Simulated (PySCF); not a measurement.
PySCF input for B(OH)(SH)2 (BH3OS2), SMILES OB(S)S, B3LYP/def2-TZVPD. Geometry optimised at TPSSh-D3(BJ)/def2-SVP. One conformer was computed; it need not be the lowest.

```python
import numpy as np
from pyscf import gto, scf, dft, lo
from pyscf.data import radii
from pyscf.prop.polarizability import rks as pol

mol = gto.M(
    atom='''
    B     0.39842886    0.00164304   -0.00000000
    O     1.75830585    0.03173662   -0.00000000
    H     2.18679986   -0.83462565    0.00000001
    S    -0.63237537   -1.51346263   -0.00000000
    H     0.37043032   -2.42214260    0.00000001
    S    -0.42538657    1.62828255    0.00000000
    H    -1.69163016    1.15754137   -0.00000001
    ''',
    basis='def2-TZVPD',
    charge=0,
    spin=0,
    symmetry=True,
    max_memory=1600,
    verbose=4,
)
mf = dft.RKS(mol, xc='b3lyp').density_fit(auxbasis='def2-universal-jkfit')
mf.grids.level = 3
mf.conv_tol = 1e-10
mf.max_cycle = 100
mf.kernel()
mf.analyze()

# [left out here: the lines that compute and print the populations, bond orders and multipoles]
```

Program output:

```
PySCF version 2.14.0

[INPUT] verbose = 4
[INPUT] num. atoms = 7
[INPUT] num. electrons = 48
[INPUT] charge = 0
[INPUT] spin (= nelec alpha-beta = 2S) = 0
[INPUT] symmetry True subgroup None
[INPUT] Mole.unit = angstrom
[INPUT] Symbol           X                Y                Z      unit          X                Y                Z       unit  Magmom
[INPUT]  1 B      0.398428860000   0.001643040000   0.000000000000 AA    0.752921425523   0.003104895612   0.000000000000 Bohr   0.0
[INPUT]  2 O      1.758305850000   0.031736620000   0.000000000000 AA    3.322716499721   0.059973519919   0.000000000000 Bohr   0.0
[INPUT]  3 H      2.186799860000  -0.834625650000   0.000000010000 AA    4.132452824637  -1.577213895037   0.000000018897 Bohr   0.0
[INPUT]  4 S     -0.632375370000  -1.513462630000   0.000000000000 AA   -1.195016257220  -2.860029870464   0.000000000000 Bohr   0.0
[INPUT]  5 H      0.370430320000  -2.422142600000   0.000000010000 AA    0.700011853035  -4.577186148642   0.000000018897 Bohr   0.0
[INPUT]  6 S     -0.425386570000   1.628282550000   0.000000000000 AA   -0.803864114368   3.077008072908   0.000000000000 Bohr   0.0
[INPUT]  7 H     -1.691630160000   1.157541370000  -0.000000010000 AA   -3.196717706454   2.187436167154  -0.000000018897 Bohr   0.0

nuclear repulsion = 187.598522472822
point group symmetry = Cs
symmetry origin: [3.14954337e-09 0.00000000e+00 3.93692943e-10]
symmetry axis x: [1.00000000e+00 3.81321521e-09 9.97352139e-10]
symmetry axis y: [ 3.81321521e-09 -1.00000000e+00  5.07500934e-10]
symmetry axis z: [-9.97352141e-10  5.07500877e-10  1.00000000e+00]
num. orbitals of irrep A' = 135
num. orbitals of irrep A" = 61
number of shells = 74
number of NR pGTOs = 284
number of NR cGTOs = 196
basis = def2-TZVPD
ecp = {}


******** <class 'pyscf.df.df_jk.DFSymAdaptedRKS'> ********
method = DFSymAdaptedRKS
initial guess = minao
damping factor = 0
level_shift factor = 0
DIIS = <class 'pyscf.scf.diis.CDIIS'>
diis_start_cycle = 1
diis_space = 8
diis_damp = 0
SCF conv_tol = 1e-10
SCF conv_tol_grad = None
SCF max_cycles = 100
direct_scf = False
XC library pyscf.dft.libxc version 7.1.2
    S. Lehtola, C. Steigemann, M. J. T. Oliveira, and M. A. L. Marques,  SoftwareX 7, 1–5 (2018)
XC functionals = b3lyp
    P. J. Stephens, F. J. Devlin, C. F. Chabalowski, and M. J. Frisch,  J. Phys. Chem. 98, 11623 (1994)
radial grids:
    Treutler-Ahlrichs [JCP 102, 346 (1995); DOI:10.1063/1.469408] (M4) radial grids

becke partition: Becke, JCP 88, 2547 (1988); DOI:10.1063/1.454033
pruning grids: <function nwchem_prune>
grids dens level: 3
symmetrized grids: True
atomic radii adjust function: <function treutler_atomic_radii_adjust>
small_rho_cutoff = 0
Freeze 0 electrons in irreps []
    48 free electrons in irreps A' A"
Set gradient conv threshold to 1e-05
Initial guess from minao.
tot grids = 95312
******** <class 'pyscf.df.df.DF'> ********
auxbasis = def2-universal-jkfit
init E= -898.805288638662
HOMO (A") = -0.29220298809204  LUMO (A") = -0.0590865839928636  gap/eV = 6.34342
cycle= 1 E= -898.38572041304  delta_E= 0.42  |g|= 0.711  |ddm|= 2.09
HOMO (A") = -0.207868989700389  LUMO (A') = -0.0343393516128682  gap/eV = 4.72198
cycle= 2 E= -898.187147712722  delta_E= 0.199  |g|= 1.25  |ddm|= 1.49
HOMO (A") = -0.252106362201156  LUMO (A') = -0.0384670211408382  gap/eV = 5.81342
cycle= 3 E= -898.477681403896  delta_E= -0.291  |g|= 0.117  |ddm|= 1.04
HOMO (A") = -0.270616397962517  LUMO (A') = -0.0370895568915357  gap/eV = 6.35459
cycle= 4 E= -898.480873035351  delta_E= -0.00319  |g|= 0.0469  |ddm|= 0.159
HOMO (A") = -0.266255951791544  LUMO (A') = -0.03662957511473  gap/eV = 6.24845
cycle= 5 E= -898.481358331605  delta_E= -0.000485  |g|= 0.00678  |ddm|= 0.0447
HOMO (A") = -0.265488210478077  LUMO (A') = -0.036393289814027  gap/eV = 6.23399
cycle= 6 E= -898.481365227843  delta_E= -6.9e-06  |g|= 0.00418  |ddm|= 0.00812
HOMO (A") = -0.265594862256306  LUMO (A') = -0.0364822954672176  gap/eV = 6.23447
cycle= 7 E= -898.481370377194  delta_E= -5.15e-06  |g|= 0.00067  |ddm|= 0.00373
HOMO (A") = -0.265600603577427  LUMO (A') = -0.0364924409961756  gap/eV = 6.23435
cycle= 8 E= -898.481370494053  delta_E= -1.17e-07  |g|= 0.000205  |ddm|= 0.000764
HOMO (A") = -0.265602243489242  LUMO (A') = -0.0364901450219523  gap/eV = 6.23446
cycle= 9 E= -898.481370506044  delta_E= -1.2e-08  |g|= 5.07e-05  |ddm|= 0.000257
HOMO (A") = -0.265603806308006  LUMO (A') = -0.0364895004502608  gap/eV = 6.23452
cycle= 10 E= -898.481370506697  delta_E= -6.53e-10  |g|= 1.35e-05  |ddm|= 5.21e-05
HOMO (A") = -0.265603921660416  LUMO (A') = -0.0364899668578537  gap/eV = 6.23451
cycle= 11 E= -898.481370506739  delta_E= -4.27e-11  |g|= 3.74e-06  |ddm|= 1.47e-05
HOMO (A") = -0.265604144479063  LUMO (A') = -0.0364896533128394  gap/eV = 6.23452
Extra cycle  E= -898.481370506737  delta_E= 2.05e-12  |g|= 4.83e-06  |ddm|= 7.34e-06
converged SCF energy = -898.481370506737
**** SCF Summaries ****
Total Energy =                        -898.481370506737449
[...]
pop of  0 B 4px           0.00302
pop of  0 B 4py           0.00024
pop of  0 B 4pz           0.00010
pop of  0 B 3dxy          0.00401
pop of  0 B 3dyz          0.00319
pop of  0 B 3dz^2         0.00303
pop of  0 B 3dxz          0.00550
pop of  0 B 3dx2-y2       0.00190
pop of  0 B 4dxy          0.00093
pop of  0 B 4dyz          0.00004
pop of  0 B 4dz^2         0.00022
pop of  0 B 4dxz          0.00018
pop of  0 B 4dx2-y2       0.00100
pop of  0 B 5dxy          0.00148
pop of  0 B 5dyz          0.00015
pop of  0 B 5dz^2         0.00041
pop of  0 B 5dxz          0.00013
pop of  0 B 5dx2-y2       0.00256
pop of  0 B 4f-3          0.00015
pop of  0 B 4f-2          0.00003
pop of  0 B 4f-1          0.00120
pop of  0 B 4f+0          0.00098
pop of  0 B 4f+1          0.00102
pop of  0 B 4f+2          0.00001
pop of  0 B 4f+3          0.00163
pop of  1 O 1s            1.99994
pop of  1 O 2s            1.56441
pop of  1 O 3s            0.00314
pop of  1 O 4s            0.00082
pop of  1 O 5s            0.00049
pop of  1 O 6s            0.00035
pop of  1 O 2px           1.54242
pop of  1 O 2py           1.58139
pop of  1 O 2pz           1.77134
pop of  1 O 3px           0.00306
pop of  1 O 3py           0.00543
pop of  1 O 3pz           0.00206
pop of  1 O 4px           0.00060
pop of  1 O 4py           0.00071
pop of  1 O 4pz           0.00056
pop of  1 O 5px           0.00063
pop of  1 O 5py           0.00041
pop of  1 O 5pz           0.00050
pop of  1 O 3dxy          0.00149
pop of  1 O 3dyz          0.00184
pop of  1 O 3dz^2         0.00319
pop of  1 O 3dxz          0.00064
pop of  1 O 3dx2-y2       0.00434
pop of  1 O 4dxy          0.00032
pop of  1 O 4dyz          0.00060
pop of  1 O 4dz^2         0.00072
pop of  1 O 4dxz          0.00002
pop of  1 O 4dx2-y2       0.00054
pop of  1 O 5dxy          0.00047
pop of  1 O 5dyz          0.00027
pop of  1 O 5dz^2         0.00026
pop of  1 O 5dxz          0.00045
pop of  1 O 5dx2-y2       0.00014
pop of  1 O 4f-3          0.00004
pop of  1 O 4f-2          0.00003
pop of  1 O 4f-1          0.00023
pop of  1 O 4f+0          0.00014
pop of  1 O 4f+1          0.00022
pop of  1 O 4f+2          0.00002
pop of  1 O 4f+3          0.00061
pop of  2 H 1s            0.62640
pop of  2 H 2s            0.00587
pop of  2 H 3s            0.00570
pop of  2 H 2px           0.00154
pop of  2 H 2py           0.00156
pop of  2 H 2pz           0.00214
pop of  2 H 3px           0.00078
pop of  2 H 3py           0.00074
pop of  2 H 3pz           0.00037
pop of  3 S 1s            1.99999
pop of  3 S 2s            1.99966
pop of  3 S 3s            1.67031
pop of  3 S 4s            0.00373
pop of  3 S 5s            0.00051
pop of  3 S 6s            0.00029
pop of  3 S 2px           1.99987
pop of  3 S 2py           1.99984
pop of  3 S 2pz           1.99990
pop of  3 S 3px           1.44964
pop of  3 S 3py           1.10689
pop of  3 S 3pz           1.82279
pop of  3 S 4px           0.00251
pop of  3 S 4py           0.00777
pop of  3 S 4pz           0.00137
pop of  3 S 5px           0.00042
pop of  3 S 5py           0.00166
pop of  3 S 5pz           0.00008
pop of  3 S 6px           0.00029
pop of  3 S 6py           0.00017
pop of  3 S 6pz           0.00024
pop of  3 S 7px           0.00012
pop of  3 S 7py           0.00012
pop of  3 S 7pz           0.00001
pop of  3 S 3dxy          0.01205
pop of  3 S 3dyz          0.00083
pop of  3 S 3dz^2         0.00696
pop of  3 S 3dxz          0.00342
pop of  3 S 3dx2-y2       0.00219
pop of  3 S 4dxy          0.00138
pop of  3 S 4dyz          0.00030
pop of  3 S 4dz^2         0.00028
pop of  3 S 4dxz          0.00023
pop of  3 S 4dx2-y2       0.00073
pop of  3 S 5dxy          0.00034
pop of  3 S 5dyz          0.00025
pop of  3 S 5dz^2         0.00021
pop of  3 S 5dxz          0.00012
pop of  3 S 5dx2-y2       0.00040
pop of  3 S 4f-3          0.00013
pop of  3 S 4f-2          0.00000
pop of  3 S 4f-1          0.00023
pop of  3 S 4f+0          0.00039
pop of  3 S 4f+1          0.00051
pop of  3 S 4f+2          0.00006
pop of  3 S 4f+3          0.00051
pop of  4 H 1s            0.89815
pop of  4 H 2s            0.00635
pop of  4 H 3s            0.00125
pop of  4 H 2px           0.00137
pop of  4 H 2py           0.00245
pop of  4 H 2pz           0.00218
pop of  4 H 3px           0.00150
pop of  4 H 3py           0.00036
pop of  4 H 3pz           0.00028
pop of  5 S 1s            1.99999
pop of  5 S 2s            1.99966
pop of  5 S 3s            1.66532
pop of  5 S 4s            0.00397
pop of  5 S 5s            0.00049
pop of  5 S 6s            0.00020
pop of  5 S 2px           1.99984
pop of  5 S 2py           1.99987
pop of  5 S 2pz           1.99990
pop of  5 S 3px           1.08746
pop of  5 S 3py           1.45285
pop of  5 S 3pz           1.81217
pop of  5 S 4px           0.01040
pop of  5 S 4py           0.00250
pop of  5 S 4pz           0.00146
pop of  5 S 5px           0.00083
pop of  5 S 5py           0.00065
pop of  5 S 5pz           0.00008
pop of  5 S 6px           0.00018
pop of  5 S 6py           0.00023
pop of  5 S 6pz           0.00023
pop of  5 S 7px           0.00010
pop of  5 S 7py           0.00008
pop of  5 S 7pz           0.00001
pop of  5 S 3dxy          0.00787
pop of  5 S 3dyz          0.00375
pop of  5 S 3dz^2         0.00716
pop of  5 S 3dxz          0.00047
pop of  5 S 3dx2-y2       0.00663
pop of  5 S 4dxy          0.00055
pop of  5 S 4dyz          0.00021
pop of  5 S 4dz^2         0.00023
pop of  5 S 4dxz          0.00035
pop of  5 S 4dx2-y2       0.00191
pop of  5 S 5dxy          0.00034
pop of  5 S 5dyz          0.00016
pop of  5 S 5dz^2         0.00014
pop of  5 S 5dxz          0.00013
pop of  5 S 5dx2-y2       0.00031
pop of  5 S 4f-3          0.00014
pop of  5 S 4f-2          0.00003
pop of  5 S 4f-1          0.00048
pop of  5 S 4f+0          0.00038
pop of  5 S 4f+1          0.00025
pop of  5 S 4f+2          0.00003
pop of  5 S 4f+3          0.00050
pop of  6 H 1s            0.88574
pop of  6 H 2s            0.00702
pop of  6 H 3s            0.00133
pop of  6 H 2px           0.00350
pop of  6 H 2py           0.00067
pop of  6 H 2pz           0.00188
pop of  6 H 3px           0.00052
pop of  6 H 3py           0.00159
pop of  6 H 3pz           0.00022
 [note: PySCF takes these on meta-Lowdin orbitals]
 ** Mulliken atomic charges  **
charge of    0B =      0.12657
charge of    1O =     -0.49486
charge of    2H =      0.35489
charge of    3S =     -0.09973
charge of    4H =      0.08612
charge of    5S =     -0.07052
charge of    6H =      0.09754
Dipole moment(X, Y, Z, Debye):  0.66329, -2.02453,  0.00000
Mulliken charges [ 0.5916 -0.3899  0.2749 -0.354   0.0935 -0.3375  0.1214] spin [0. 0. 0. 0. 0. 0. 0.]
lowdin charges [-1.3023  0.0157  0.0931  0.7347 -0.1479  0.755  -0.1483] spin [0. 0. 0. 0. 0. 0. 0.]
meta_lowdin charges [ 0.1266 -0.4949  0.3549 -0.0997  0.0861 -0.0705  0.0975] spin [0. 0. 0. 0. 0. 0. 0.]
IAO charges [ 0.1409 -0.5342  0.3748 -0.0911  0.0819 -0.0661  0.0939] spin [0. 0. 0. 0. 0. 0. 0.]
bond order B1-O2: Mayer 1.158, Wiberg (Lowdin) 2.093
bond order B1-H3: Mayer 0.030, Wiberg (Lowdin) 0.215
bond order O2-H3: Mayer 0.896, Wiberg (Lowdin) 1.096
bond order B1-S4: Mayer 1.024, Wiberg (Lowdin) 1.809
bond order O2-S4: Mayer 0.006, Wiberg (Lowdin) 0.316
bond order B1-H5: Mayer 0.002, Wiberg (Lowdin) 0.247
bond order S4-H5: Mayer 1.018, Wiberg (Lowdin) 1.268
bond order B1-S6: Mayer 1.112, Wiberg (Lowdin) 1.842
bond order O2-S6: Mayer -0.032, Wiberg (Lowdin) 0.362
bond order S4-S6: Mayer 0.030, Wiberg (Lowdin) 0.337
bond order B1-H7: Mayer 0.002, Wiberg (Lowdin) 0.265
bond order S6-H7: Mayer 0.994, Wiberg (Lowdin) 1.253
dipole / D [ 0.6633 -2.0245  0.    ] traceless quadrupole (Buckingham) / D A [[ 4.1187 -8.8057  0.    ]
 [-8.8057  0.7184 -0.    ]
 [ 0.     -0.     -4.8371]]
ESP charges [ 0.1028 -0.3606  0.3447 -0.278   0.1873 -0.2078  0.2116]
Isotropic polarizability 63.0912711279
Polarizability anisotropy 25.7247668553
```

The run converged.

Cost: roughly 50 core-seconds.
